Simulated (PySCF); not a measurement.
B(H)(F)2(NH3) (BF2H4N), SMILES FBF.N (of its parts, which are bonded in the computed structure), neutral, multiplicity 1.

Geometry: r2SCAN-D4/def2-SVP.

Computed with r2SCAN-D4/def2-SVP in PySCF 2.14.0.

No scaling factor is applied to the harmonic values.

Computed vibrational spectrum:
```
mode  ν (cm⁻¹)  IR (km/mol)  moving atoms (share of kinetic energy)
----  --------  -----------  --------------------------------------
1          138          0.0                                  H 96 %
2          279         12.6                  F 48 %, H 30 %, N 15 %
3          357          6.1                  F 35 %, N 35 %, H 26 %
4          484          1.3                  F 59 %, H 22 %, B 17 %
5          563         45.8          B 40 %, H 26 %, N 23 %, F 11 %
6          771          0.8                  H 67 %, N 22 %, F 11 %
7          823        101.3          H 39 %, B 25 %, F 22 %, N 14 %
8         1041         74.1                  B 37 %, H 36 %, F 26 %
9         1051         15.9                  H 64 %, F 22 %, B 13 %
10        1147        227.1                          H 57 %, B 32 %
11        1259        172.2                          H 82 %, N 18 %
12        1300        330.2                   B 60 %, H 30 %, F 9 %
13        1614         22.2                                  H 95 %
14        1615         21.1                                  H 95 %
15        2486        305.7                           H 92 %, B 8 %
16        3448          8.2                                  H 98 %
17        3581         47.5                           H 92 %, N 8 %
18        3602         53.2                           H 92 %, N 8 %
```
